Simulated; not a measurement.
Consider the ligand exchange at the Si–C bond: `C[SiH](Cl)C#CO` + `BS` → `BS[SiH](C)Cl` + `C#CO`.

Calculated with an electronic-structure code (gas phase, PBE0-D4/def2-TZVP geometries, no zero-point term in ΔE). CBS: MP2 limit from def2 TZ/QZ plus the TZ coupled-cluster correction, frozen cores. This one scheme is used for every species. Functionals use def2-TZVPP. B3LYP here is the variant with VWN-RPA as its local correlation; programs differ in this. One conformer a species, not always the lowest.

Is it downhill or uphill in electronic energy at CCSD(T)/CBS, and by how much? (An estimate is asked.)

The calculation gave: Downhill: ΔE = -5.7 kJ/mol.

What do these levels give: PBE0-D4, B3LYP-D4, ωB97X-V, B2PLYP, PBE, r2SCAN, B3LYP, HF/def2-TZVPP, MP2/def2-TZVPP, SCS-MP2/def2-TZVPP, MP2/def2-QZVPP, SCS-MP2/def2-QZVPP? (Estimate.)

Computed: PBE0-D4 -6.0, B3LYP-D4 -2.4, ωB97X-V -4.1, B2PLYP 1.8, PBE -1.0, r2SCAN 0.0, B3LYP 4.6, HF/def2-TZVPP 5.7, MP2/def2-TZVPP -3.3, SCS-MP2/def2-TZVPP 0.3, MP2/def2-QZVPP -5.8, SCS-MP2/def2-QZVPP -2.3 kJ/mol.

Largest T1 diagnostic among the species: 0.015.

In def2-TZVPP, CCSD(T) changes the Hartree–Fock value by −6.9 kJ/mol (the triples alone add −0.9 kJ/mol) and MP2 changes it by −9.0 kJ/mol. The D4 term adds −7.0 kJ/mol with B3LYP and −3.6 kJ/mol with PBE0; it sums over pairs of atoms, weighted by their polarisabilities, and B3LYP, whose exchange is more repulsive, gets the larger term.

Wall-clock times of runs on species here (5 to 11 atoms): PBE0-D4/def2-TZVPP single point (4 runs), 0.45 to 3.8 s each; wB97X-V/def2-TZVPP single point (4 runs), 1.1 to 9.5 s each; CCSD(T)/def2-QZVPP single point (2 runs), 12 to 33 s each; CCSD(T)/def2-TZVPP single point (4 runs), 1.5 s to 4.3 min each. They ran on 2 to 4 threads of various AMD EPYC and Arm Neoverse processors. The hosts were shared, and the program was a development build.
